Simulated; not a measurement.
Values are calculated unless marked as measured or tabulated.
Species: the thulium ion Tm4+. Configuration: [Xe] 4f10.75 5f0.25 (fractional occupations, a model configuration). Code: a radial shooting solver on a logarithmic mesh with Libxc functionals. Model: Dirac Kohn-Sham, PBE, spin-unpolarised, spherical densities, point nucleus; open shells fill j = l - 1/2 first.

X-ray form factor f0, the Fourier transform of the density (f0(0) = 65):

sin(theta)/lambda (1/angstrom),f0 (electrons)
0.05,64.407
0.1,62.761
0.15,60.340
0.2,57.408
0.25,54.201
0.3,50.927
0.4,44.754
0.5,39.473
0.6,35.065
0.8,28.150
1,23.118
1.25,18.941
1.5,16.337
2,12.849

Run time: the run behind this took 0.24 s on one thread (processor not recorded).
